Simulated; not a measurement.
A set of 12 reactions (carbene extrusion), with CCSD(T)/CBS values in kJ/mol:

```
                                                  reaction     ΔE
                         `FCC(F)(F)F` → `FC(F)F` + `[CH]F`  374.3
                              `NCC(F)F` → `F[C]F` + CH₃NH₂  268.3
 `C[SiH](C)[SiH2]F` → `C[SiH2][SiH2]F` + `[CH2]` (triplet)  476.8
            `CO[SiH2]SC` → `[CH2]` (triplet) + `CO[SiH2]S`  431.0
          `CC(C)CCC(C)C` → `CCCCC(C)C` + `[CH2]` (triplet)  440.7
                `CCC1=CS1` → `CC1=CS1` + `[CH2]` (triplet)  436.7
`[SiH3]CN[SiH2]Cl` → `[CH2]` (triplet) + `[SiH3]N[SiH2]Cl`  329.6
         `S[CH2][GeH3]` → `[CH2]` (triplet) + `[SH][GeH3]`  365.5
                  `C=COCCO` → `[CH2]` (triplet) + `C=COCO`  427.0
      `CC[O][Zn][Cl]` → `C[O][Zn][Cl]` + `[CH2]` (triplet)  450.4
                      `CCSCS` → `[CH2]` (triplet) + `CCSS`  401.9
          `SC[SiH]1CN1` → `[CH2]` (triplet) + `S[SiH]1CN1`  362.1
```

Isolated molecules relaxed with PBE0-D4/def2-TZVP; ΔE leaves out vibrations. CCSD(T)/CBS is the MP2 limit (def2-TZVPP, def2-QZVPP) plus CCSD(T) − MP2 in def2-TZVPP, frozen cores. This one scheme is used for every species. DFT in def2-TZVPP. B3LYP here is the variant with VWN-RPA as its local correlation; programs differ in this. Triplets are unrestricted, without spin–orbit coupling. For Ge outer-core shells are correlated without core-valence functions, which leaves a few kJ/mol of doubt a bond. Scalar relativity is left out up to krypton. Each species was taken in one conformer, which may not be the lowest.

Problem. Give the mean, mean absolute and largest difference (level minus CCSD(T)/CBS, kJ/mol) for: r2SCAN-D4, B3LYP-D4, ωB97M-V, B2PLYP, r2SCAN, B3LYP, HF/def2-TZVPP, MP2/def2-TZVPP, SCS-MP2/def2-TZVPP, CCSD/def2-TZVPP, CCSD(T)/def2-TZVPP, HF/def2-QZVPP, MP2/def2-QZVPP, MP2/CBS(def2). (Estimate.)

Solution. The calculation gave: 
```
             level    mean  mean absolute  largest
         r2SCAN-D4   -17.3           23.2    -29.6
          B3LYP-D4    -7.7            7.7    -13.4
           ωB97M-V     1.2            2.4      5.6
            B2PLYP   -10.4           10.4    -14.8
            r2SCAN   -19.2           24.7    -31.5
             B3LYP   -18.7           18.7    -26.1
     HF/def2-TZVPP  -132.9          132.9   -160.7
    MP2/def2-TZVPP     4.0            4.3     18.1
SCS-MP2/def2-TZVPP     1.6            1.6      5.7
   CCSD/def2-TZVPP   -20.6           20.6    -26.5
CCSD(T)/def2-TZVPP   -10.6           10.6    -13.7
     HF/def2-QZVPP  -133.1          133.1   -160.6
    MP2/def2-QZVPP    10.0           10.0     21.5
     MP2/CBS(def2)    14.6           14.6     24.5
```

The largest T1 diagnostic in the set is 0.018, for `[CH]F` (customary mark 0.02).

CCSD(T)/CBS is a level of theory with its own doubt, and the functionals carry their triple-zeta basis error, so these figures describe this set and don't rank the functionals.

Wall times of runs on species here (3 to 26 atoms): PBE0-D4/def2-TZVPP single point (27 runs), 0.5 to 12 s each on 2 to 6 threads, plus one NVIDIA H100 GPU for 4 of the runs; r2SCAN-D4/def2-TZVPP single point (27 runs), 0.91 to 15 s each on 2 to 6 threads, plus one NVIDIA H100 GPU for 4 of the runs; wB97M-V/def2-TZVPP single point (27 runs), 1.6 to 27 s each on 2 to 6 threads, plus one NVIDIA H100 GPU for 4 of the runs; CCSD(T)/def2-QZVPP single point (5 runs), 5.5 to 44 s each on 2 to 4 threads, plus one NVIDIA H100 GPU for 2 of the runs; PBE0-D4/def2-TZVP relaxation (27 runs), 2.4 to 59 s each on 2 to 6 threads, plus one NVIDIA H100 GPU for 5 of the runs; PBE0-D4/def2-TZVP vibrational analysis (18 runs), 1.9 s to 6.3 min each on 2 to 4 threads, plus one NVIDIA H100 GPU for 2 of the runs. They ran on various AMD EPYC, Arm Neoverse and Intel Xeon processors (where recorded). Some hosts and some GPUs were shared, and the program was a development build.
